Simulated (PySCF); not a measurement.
A mixed set of molecules.

All values: CAM-B3LYP/def2-SVPD (PySCF) at PBE0-D3(BJ)/def2-SVP geometries, gas phase, one conformer each. Core orbitals are frozen in the response; Δα² is half the sum of the squared differences of the principal polarisabilities.

Question: Rank by polarisability anisotropy Δα, lowest first.
A. `[CH3:1][O:2][CH2:3][SiH:4]1[O:5][CH2:6][CH2:7][O:8]1` with C1–O2–C3–Si4 179°, O2–C3–Si4–O5 52°, C3–Si4–O5–C6 -99°, Si4–O5–C6–C7 -31°, O5–C6–C7–O8 34°, C6–C7–O8–Si4 -22°
B. `N#C[Si@H]1C=Cc2ccccc21`
C. `c1ccc2c(c1)[SiH2]C(=C2)C#N`
D. `C[O+]1[AlH2-][O+](C)[AlH-]1[Cl]`

Answer: D (1.28 Å³), A (2.67 Å³), B (10.65 Å³), C (16.86 Å³).

Question: Rank by HOMO energy, highest first.
A. `N#CC1=Cc2ccccc2[SiH2]1`
B. `COC[SiH]1OCCO1`
C. `C[O+]1[AlH2-][O+](C)[AlH-]1[Cl]`

Answer: A (-8.26 eV), B (-9.17 eV), C (-9.35 eV).

Question: Rank by dipole moment, lowest first.
A. `N#CC1=Cc2ccccc2[SiH2]1`
B. `N#C[Si@H]1C=Cc2ccccc21`
C. `[CH3:1][O:2][CH2:3][SiH:4]1[O:5][CH2:6][CH2:7][O:8]1` with C1–O2–C3–Si4 179°, O2–C3–Si4–O5 52°, C3–Si4–O5–C6 -99°, Si4–O5–C6–C7 -31°, O5–C6–C7–O8 34°, C6–C7–O8–Si4 -22°

Answer: C (1.12 D), B (4.48 D), A (5.68 D).

All values together:

```csv
SMILES,formula,μ (D),HOMO (eV),LUMO (eV),α (Å³),Δα (Å³),electrons,α per electron (Å³),ΔSCF removal energy (eV)
N#C[Si@H]1C=Cc2ccccc21,C9H7NSi,4.48,-8.23,-0.91,19.09,10.65,82,0.233,–
N#CC1=Cc2ccccc2[SiH2]1,C9H7NSi,5.68,-8.26,-1.39,20.51,16.86,82,0.250,–
COC[SiH]1OCCO1,C4H10O3Si,1.12,-9.17,1.25,12.13,2.67,72,0.168,10.08
C[O+]1[AlH2-][O+](C)[AlH-]1[Cl],C2H9Al2ClO2,1.26,-9.35,0.35,14.05,1.28,80,0.176,10.25
```

Conformers: `[CH3:1][O:2][CH2:3][SiH:4]1[O:5][CH2:6][CH2:7][O:8]1` with C1–O2–C3–Si4 179°, O2–C3–Si4–O5 52°, C3–Si4–O5–C6 -99°, Si4–O5–C6–C7 -31°, O5–C6–C7–O8 34°, C6–C7–O8–Si4 -22°.

A dash marks a removal energy that wasn't run or isn't settled.

Cost: 4 timed runs behind this (TDDFT CAM-B3LYP/def2-SVPD; inputs of 16 to 18 atoms) took 86 s to 11 min of wall time each, on one thread of Arm Neoverse N1 or Arm Neoverse V2. The hosts were shared, so the times are rough.
